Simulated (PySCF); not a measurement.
Compound: C7H6Cl2OSi.
Cartesian coordinates in Å at the GFN2-xTB level; atoms count from 1:
```
atom  x, y, z in Å
O1    -1.978    1.874    0.415
C2    -0.804    1.963    0.192
Cl3   -0.092    3.565    0.074
C4     0.100    0.841    0.002
C5     1.462    1.007   -0.254
C6     2.253   -0.111   -0.431
Cl7    3.938    0.079   -0.754
C8     1.703   -1.386   -0.354
C9     0.352   -1.528   -0.097
C10   -0.482   -0.433    0.085
Si11  -2.336   -0.654    0.432
H12    1.893    1.993   -0.314
H13    2.333   -2.251   -0.494
H14   -0.067   -2.521   -0.038
H15   -2.660   -0.175    1.770
H16   -3.125   -0.130   -0.675
H17   -2.497   -2.119    0.433
```

NICS = −σ at a ghost point: NICS(0) at the centroid of the ring atoms, NICS(1) 1 Å to either side along the normal of their mean plane, zz for the tensor component along that normal. Level: GIAO PBE0/pcSseg-1 (PySCF, non-relativistic, gas phase) on the GFN2-xTB geometry, one conformer.

Ring bond lengths (Å), with Mayer bond orders in brackets: C4–C5 1.396 (1.33), C5–C6 1.381 (1.34), C6–C8 1.390 (1.34), C8–C9 1.383 (1.42), C9–C10 1.389 (1.46), C10–C4 1.402 (1.32).

Problem. Give the NICS values of each ring in ppm.

Solution. 
```json
{"ring": "C4–C5–C6–C8–C9–C10", "type": "6-membered carbocycle; formal bonds all aromatic", "NICS(0)": "-8.5", "NICS(1), two faces": "-11.1 / -11.1", "NICS(1)zz, two faces": "-26.1 / -26.1", "rms pucker (Å)": "0.00", "centre to ring atoms, mean (Å)": "1.39"}
```

Problem. What can be read from them?

Solution. 
- C4–C5–C6–C8–C9–C10: mean NICS(1)zz -26.1 ppm, shielded, aromatic by this magnetic criterion (flat ring, no four-coordinate atom).

Problem. What does the geometric index give? HOMA = 1 − mean of α(R − Ropt)² over the ring bonds, with Krygowski's 1993 parameters (CC: Ropt 1.388 Å, α 257.7 Å⁻²).

Solution. 
- C4–C5–C6–C8–C9–C10: HOMA 0.99 = 1 − EN − GEO, with mean bond length 1.390 Å, EN = α(Ropt − mean)² = 0.001 and GEO = α × variance = 0.014. The geometric and the magnetic index point the same way.

Problem. What is the mean of the two in-plane components of NICS at the second NICS(1) probe listed for ring C4–C5–C6–C8–C9–C10, 1 Å off the ring?

Solution. The isotropic value is a third of the trace: (3 × -11.1 − (-26.1))/2 = -3.6 ppm.

Problem. Give the inner angles of the rings and the Hirshfeld charges of the ring atoms.

Solution. 
- C4–C5–C6–C8–C9–C10: C4 121.6° (-0.022 e), C5 119.1° (-0.051 e), C6 120.6° (+0.024 e), C8 119.4° (-0.035 e), C9 122.0° (-0.032 e), C10 117.4° (-0.074 e); sum 720.0° against 720° for a flat convex ring.

Problem. How shielded are the nuclei of the rings and their hydrogens (means over atoms taken as equivalent)?

Solution. 
```
atoms                  environment  σ isotropic (ppm)  principal values of the symmetric part, first atom (ppm)
   C4  substituted aromatic carbon               45.3                                        -47.2, 37.0, 146.1
   C5           aromatic CH carbon               45.8                                        -44.2, 27.4, 154.3
   C6         aromatic C–Cl carbon               38.0                                        -57.8, 46.6, 125.2
   C8           aromatic CH carbon               45.6                                        -55.5, 35.3, 157.1
   C9           aromatic CH carbon               43.0                                        -66.8, 32.2, 163.6
  C10  substituted aromatic carbon               39.1                                       -48.0, -29.5, 194.6
  H12            aromatic hydrogen              22.95                                          17.0, 20.6, 31.3
  H13            aromatic hydrogen              23.81                                          19.5, 23.1, 28.8
  H14            aromatic hydrogen              23.58                                          19.2, 23.4, 28.2
```

The run took 1.8 min wall on an x86-64 server with one thread, on a shared host. This is the whole shielding run at PBE0/pcSseg-1, SCF included.
